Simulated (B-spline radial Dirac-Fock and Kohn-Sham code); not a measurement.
# Core-level shifts of meitnerium with charge state

Model: Dirac-Fock energy differences between relaxed states, corrected for Breit and QED terms. Program: a B-spline atomic structure program. Each ion is free and in its tabulated ground configuration. The model has no electron correlation.

Reference: Mt⁸⁴⁺, [Ar] 3d7, with 2s 42707.7 eV, 3s 15956.0 eV, 3p1/2 15514.7 eV, 3p3/2 13119.7 eV, 3d 12275.9 eV, Kα1 (K-L3) 152017.7 eV, Kβ1 (K-M3) 171334.9 eV, Lℓ (L3-M1) 16480.9 eV. Shifts from it, in eV (a dash: the subshell is empty, belongs to an open shell averaged over j, or its hole state is left out as unreliable):

| ion | configuration | 2s | 3s | 3p1/2 | 3p3/2 | 3d | Kα1 | Kβ1 | Lℓ |
| --- | --- | --- | --- | --- | --- | --- | --- | --- | --- |
| Mt⁸⁵⁺ | [Ar] 3d6 | ? | ? | ? | ? | ? | ? | ? | ? |
| Mt⁸⁶⁺ | [Ar] 3d5 | +553.6 | +422.1 | +432.7 | +397.2 | +441.7 | +24.42 | +174.27 | +125.02 |
| Mt⁸⁷⁺ | [Ar] 3d4 | +833.8 | +635.1 | +651.3 | +597.9 | +665.0 | +37.20 | +263.30 | +188.86 |
| Mt⁸⁸⁺ | [Ar] 3d3 | +1116.2 | +849.5 | +871.3 | +799.8 | +889.9 | +50.35 | +353.59 | +253.59 |

Problem. Give the missing shifts for Mt⁸⁵⁺.

Solution. 2s +275.6, 3s +210.4, 3p1/2 +215.6, 3p3/2 +197.9, 3d +220.0, Kα1 +12.03, Kβ1 +86.51, Lℓ +62.07 (eV).

Over this range L1 (2s) moves by +1116.2 eV and Kα1 by +50.3 eV: a line is a difference of two levels that shift in the same direction.

Values without a named source are computed, but for edge energies of neutral atoms, which are taken from tables.
